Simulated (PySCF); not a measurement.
This quintet is an excited state, 1.00 eV above the relaxed singlet at the level B3LYP-D3(BJ)/def2-TZVP // r2SCAN-D4/def2-SVP (PySCF).

## [Co(H2O)2(NH3)4]3+ (charge 3, multiplicity 5)

These are PBE-D3(BJ)/def2-TZVP // r2SCAN-D4/def2-SVP (PySCF) values and carry that method's errors.

| Quantity | Result |
|---|---|
| highest occupied spin orbital | -19.45 eV |
| charge on the central atom (Mulliken) | 0.51 e |
| charge on the central atom (meta-Löwdin) | 1.37 e |
| spin population on the central atom (Mulliken) | 3.08 |
| total energy | -1760.3622 Ha |
| cost | around 70 core-minutes (rough) |

```xyz
23

Co     0.0522     0.0422     0.0157
O     -1.6224    -1.1446     0.2624
H     -2.4857    -0.9104     0.6608
H     -1.6952    -2.0982     0.0521
O      0.4671    -1.1485    -1.6221
H      1.3367    -1.3737    -2.0114
H     -0.1883    -1.5698    -2.2154
N      1.7475     1.2774    -0.4152
H      2.6298     0.9354    -0.0057
H      1.6685     2.2531    -0.0933
H      1.9405     1.3495    -1.4254
N     -0.4167     1.1245     1.8032
H     -1.0692     1.9096     1.6585
H      0.3933     1.5407     2.2854
H     -0.8724     0.5358     2.5165
N     -1.0797     1.3790    -1.2482
H     -1.0831     2.3759    -0.9877
H     -2.0737     1.1119    -1.3008
H     -0.7524     1.3633    -2.2254
N      1.1842    -1.2962     1.2781
H      0.5848    -1.7992     1.9491
H      1.9288    -0.8759     1.8536
H      1.6505    -2.0386     0.7359
```
Charge +3, spin multiplicity 5.
